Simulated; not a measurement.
Kinetic energies: the exact non-interacting value of the Kohn-Sham orbitals and orbital-free approximations, in hartree. Species: Am [Rn] 5f7 7s2; Ir73+ [He] 2s2; At2+ [Hg] 6p3. All-electron calculation, non-relativistic Kohn-Sham, LDA (Slater exchange, Perdew-Wang correlation), spin-polarised, spherical densities, point nucleus. Program: a radial shooting solver on a logarithmic mesh with Libxc functionals. Every spin shell is full or empty, so the densities are truly spherical. Functionals are evaluated on that one density, not self-consistently.

| functional | Am | Ir73+ | At2+ |
|---|---|---|---|
| exact | 27682.5 | 7283.49 | 21254.0 |
| Thomas-Fermi | 26477 | 6458.7 | 20294 |
| von Weizsacker | 9242.7 | 6269.6 | 7367.1 |
| TF + vW | 35720 | 12728 | 27662 |
| TF + vW/9 | 27504 | 7155.3 | 21113 |
| TF + vW/5 | 28326 | 7712.6 | 21768 |
| APBEK | 27698 | 7162.7 | 21266 |
| revAPBEK | 27733 | 7216.1 | 21294 |
| Perdew 92 | 27506 | 7156.7 | 21115 |
| Pearson | 27467 | 6873.8 | 21082 |
| LKT | 31811 | 10743 | 24558 |
| PG1 | 30896 | 10232 | 23828 |
| DePristo-Kress | 27629 | 7080.2 | 21213 |
| Ernzerhof | 27557 | 7293.8 | 21156 |

Cost: 3 timed runs behind this took 0.06 to 0.33 s of wall time each, on one thread (processor not recorded).
